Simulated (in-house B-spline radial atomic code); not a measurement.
RPA and G0W0 for Hs II (Hs+), [Rn] 5f14 6d5 7s2, highest spin, as one setting changes: the radius of a hard wall (bohr). Start: Hartree-Fock. A dash marks a level of low quasi-particle weight. Computed with an all-electron radial atomic-structure program (B-spline basis): all electrons, scalar-relativistic (spin-free one-electron X2C), finite nucleus, each spin shell either full or empty, empty states to l = 9 with an (l + 1/2)⁻⁴ tail; G0W0 by contour deformation at full frequency.

Without the two-electron picture change, the correlation of inner shells comes somewhat too large for so heavy an element.

| radius of a hard wall (bohr) | mean-field level (eV) | G0W0 level (eV) | RPA correlation (Eh) |
| --- | --- | --- | --- |
| 3 | 7.542 | 7s down 4.498 | -9.8972 |
| 3.5 | ? | ? | ? |
| 4 | -10.273 | 7s down -12.699 | -9.8456 |
| 5 | -14.338 | 7s down -16.461 | -9.8257 |
| 6 | ? | ? | ? |
| 8 | -15.661 | 7s down -17.505 | -9.8096 |
| 12 | -15.673 | 7s down -17.501 | -9.8065 |

Task: What belongs in the row for 3.5?

Result: mean-field level (eV): -4.697; G0W0 level (eV): 7s down -7.356; RPA correlation (Eh): -9.8636.

Task: What belongs in the row for 6?

Result: mean-field level (eV): -15.361; G0W0 level (eV): 7s down -17.317; RPA correlation (Eh): -9.8162.

Time and hardware: 6 timed runs behind this needed 16 to 21 s of wall time each (median 18 s), on one thread (processor not recorded).
